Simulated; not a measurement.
All-electron atom: neutral darmstadtium in [Hg] 5f14 6p5 6d9 7s1 6f1 (a chosen configuration; the ground configuration is not known).

Calculated with a radial shooting solver on a logarithmic mesh with Libxc functionals: Dirac Kohn-Sham, LDA (Slater exchange, Perdew-Wang correlation), spin-unpolarised, spherical densities, point nucleus; open shells fill j = l - 1/2 first.

Energy parts (eV):
total: -1229153.07
kinetic: 1755392.42
electron-nucleus: -3406313.36
Hartree: 439651.73
exchange-correlation: -17883.86

Orbitals (lengths in bohr, moments of r in powers of bohr; r(max) is where P^2 peaks):
orbital  occ.  eigenvalue (eV)      <r^2>    r(max)
1s1/2       2        -183365.0  0.0001483  0.005471
2s1/2       2        -36936.44   0.002118   0.03566
2p1/2       2        -35759.26   0.001385   0.02364
2p3/2       4        -25936.79   0.002538   0.03535
3s1/2       2        -9838.448    0.01400    0.1026
3p1/2       2        -9316.490    0.01232   0.09376
3p3/2       4        -6950.427    0.01832    0.1165
3d3/2       4        -6209.633    0.01343   0.08817
3d5/2       6        -5798.129    0.01495   0.09377
4s1/2       2        -2780.177    0.06315    0.2274
4p1/2       2        -2536.294    0.06169    0.2223
4p3/2       4        -1867.134    0.08614    0.2643
4d3/2       4        -1509.343    0.08202    0.2502
4d5/2       6        -1399.825    0.08900    0.2611
4f5/2       6        -929.2517    0.07677    0.2138
4f7/2       8        -897.2796    0.07985    0.2184
5s1/2       2        -710.7260     0.2460    0.4542
5p1/2       2        -604.9291     0.2574    0.4601
5p3/2       4        -415.5066     0.3574    0.5398
5d3/2       4        -267.7692     0.4077    0.5598
5d5/2       6        -240.8605     0.4440    0.5827
6s1/2       2        -129.1023      1.052    0.9096
6p1/2       2         -92.6487      1.225    0.9615
5f5/2       6         -68.5099     0.6458    0.6351
5f7/2       8         -63.1262     0.6788    0.6482
6p3/2       3         -55.1831      1.858     1.160
6d3/2       4         -16.0931      3.473     1.419
7s1/2       1         -15.3983      6.728     2.138
6d5/2       5         -13.3307      4.050     1.508
6f5/2       1          -0.4389      331.1     16.26
6f7/2       0          -0.4388      331.2     16.26

The highest occupied level is 6f5/2 at -0.439 eV. The density falls to 0.001 e/bohr^3 at r = 4.11 bohr.

The calculation behind this took 0.31 s of wall time on one thread (processor not recorded).
